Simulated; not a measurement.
SnH2Me(nBu) (C5H14Sn), relaxed as a singlet with RKS r2SCAN-D4/def2-SVP, starting from the GFN2-xTB geometry. Force threshold 0.02 eV/Å.

In the def2 sets Sn takes a core potential; there is no spin–orbit coupling. Another isomer (singlet) lies 0.48 eV lower at PBE0-D4/def2-TZVP; other spin states weren't run for this one.

Start:

```csv
atom,x (Å),y (Å),z (Å)
C1,-3.171,-1.805,-0.905
C2,-0.205,0.123,-0.130
C3,1.307,0.223,-0.216
C4,1.831,1.576,0.267
C5,1.610,1.812,1.756
Sn6,-1.003,-1.734,-0.944
H7,-0.463,-1.960,-2.520
H8,-0.383,-3.058,-0.116
H9,-3.527,-2.716,-1.370
H10,-3.587,-0.960,-1.442
H11,-3.533,-1.776,0.116
H12,-0.659,0.953,-0.672
H13,-0.529,0.198,0.906
H14,1.765,-0.571,0.379
H15,1.624,0.078,-1.251
H16,2.902,1.623,0.056
H17,1.347,2.372,-0.304
H18,2.089,2.739,2.065
H19,0.551,1.887,1.989
H20,2.035,0.996,2.337
```

Problem. Estimate the energy that the relaxation releases and the steps that it takes.

Solution. 0.10 eV, in 5 steps; 12 s on 4 threads of Arm Neoverse V2 on a shared host. No frequencies were taken in this run, so the end may be a saddle point.

Problem. Does the start keep its bonding?

Solution. By distances, no bond broke or formed. The bond that changes most is Sn6–H7, from 1.68 to 1.72 Å (atoms count from 1).

Problem. Predict the relaxed structure.

Solution. 
Cartesian coordinates in Å:
```
C -3.1509 -1.7920 -0.8906
C -0.2282 0.1001 -0.1458
C 1.2935 0.2272 -0.2316
C 1.8449 1.5656 0.2769
C 1.6033 1.8204 1.7611
Sn -0.9927 -1.7595 -0.9630
H -0.4642 -1.9170 -2.5952
H -0.3616 -3.0836 -0.0597
H -3.5351 -2.7230 -1.3320
H -3.5589 -0.9393 -1.4531
H -3.4952 -1.7264 0.1520
H -0.7201 0.9252 -0.6922
H -0.5803 0.1597 0.8982
H 1.7700 -0.5940 0.3378
H 1.6177 0.0908 -1.2794
H 2.9305 1.5980 0.0738
H 1.4015 2.3859 -0.3183
H 2.0655 2.7658 2.0856
H 0.5291 1.8845 1.9976
H 2.0312 1.0118 2.3778
```
Bond lengths: 3 × C–C 1.53 Å; 2 × C–Sn 2.16 to 2.17 Å; 12 × C–H 1.10 to 1.11 Å; 2 × H–Sn 1.72 Å.
